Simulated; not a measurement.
The numbers below are computed, except where a source is named.
All-electron atom: the chromium ion Cr2+ in [Ar] 3d4. Level of theory: Dirac Kohn-Sham, BLYP, spin-unpolarised, spherical densities, finite nucleus; open shells are shared between the two j in proportion to 2j + 1; Fermi nuclear charge, rms radius 3.6452 fm (a radial shooting solver on a logarithmic mesh with Libxc functionals).

Normalised radial functions P(r) = r R(r) (large component), r in bohr:

| r | 3p3/2 | 3d5/2 |
|---|---|---|
| 0.007132 | 0.0073 | 0.0000 |
| 0.008042 | 0.0092 | 0.0001 |
| 0.00914 | 0.0117 | 0.0001 |
| 0.01031 | 0.0147 | 0.0001 |
| 0.01162 | 0.0183 | 0.0001 |
| 0.01321 | 0.0232 | 0.0002 |
| 0.01489 | 0.0289 | 0.0003 |
| 0.01679 | 0.0359 | 0.0004 |
| 0.01893 | 0.0445 | 0.0006 |
| 0.02151 | 0.0556 | 0.0009 |
| 0.02426 | 0.0684 | 0.0012 |
| 0.02735 | 0.0838 | 0.0017 |
| 0.03108 | 0.1034 | 0.0025 |
| 0.03505 | 0.1253 | 0.0034 |
| 0.03951 | 0.1510 | 0.0047 |
| 0.04491 | 0.1828 | 0.0067 |
| 0.05063 | 0.2170 | 0.0091 |
| 0.05709 | 0.2554 | 0.0125 |
| 0.06437 | 0.2977 | 0.0170 |
| 0.07316 | 0.3463 | 0.0235 |
| 0.08249 | 0.3939 | 0.0315 |
| 0.093 | 0.4415 | 0.0420 |
| 0.1057 | 0.4895 | 0.0567 |
| 0.1192 | 0.5282 | 0.0743 |
| 0.1344 | 0.5568 | 0.0965 |
| 0.1527 | 0.5706 | 0.1262 |
| 0.1722 | 0.5625 | 0.1605 |
| 0.1942 | 0.5288 | 0.2017 |
| 0.2189 | 0.4652 | 0.2502 |
| 0.2488 | 0.3612 | 0.3101 |
| 0.2805 | 0.2289 | 0.3735 |
| 0.3163 | 0.0657 | 0.4429 |
| 0.3595 | -0.1358 | 0.5215 |
| 0.4053 | -0.3401 | 0.5967 |
| 0.457 | -0.5458 | 0.6700 |
| 0.5194 | -0.7501 | 0.7421 |
| 0.5856 | -0.9110 | 0.7998 |
| 0.6603 | -1.0278 | 0.8434 |
| 0.7444 | -1.0904 | 0.8692 |
| 0.8461 | -1.0930 | 0.8746 |
| 0.954 | -1.0388 | 0.8588 |
| 1.076 | -0.9396 | 0.8240 |
| 1.222 | -0.7997 | 0.7689 |
| 1.378 | -0.6530 | 0.7036 |
| 1.554 | -0.5061 | 0.6287 |
| 1.766 | -0.3628 | 0.5422 |
| 1.991 | -0.2496 | 0.4584 |
| 2.245 | -0.1608 | 0.3757 |
| 2.532 | -0.0963 | 0.2970 |
| 2.877 | -0.0510 | 0.2208 |
| 3.244 | -0.0255 | 0.1590 |
| 3.658 | -0.0115 | 0.1082 |
| 4.157 | -0.0043 | 0.0666 |
| 4.687 | -0.0015 | 0.0390 |

3p3/2: eigenvalue -66.012 eV, 1 radial node at r = 0.330 bohr, <r> = 0.959 bohr, 90 % of the charge inside 1.48 bohr. 3d5/2: eigenvalue -22.835 eV, 0 radial nodes, <r> = 1.24 bohr, 90 % of the charge inside 2.13 bohr.

The calculation behind this took 0.13 s (wall time) on one thread (processor not recorded).
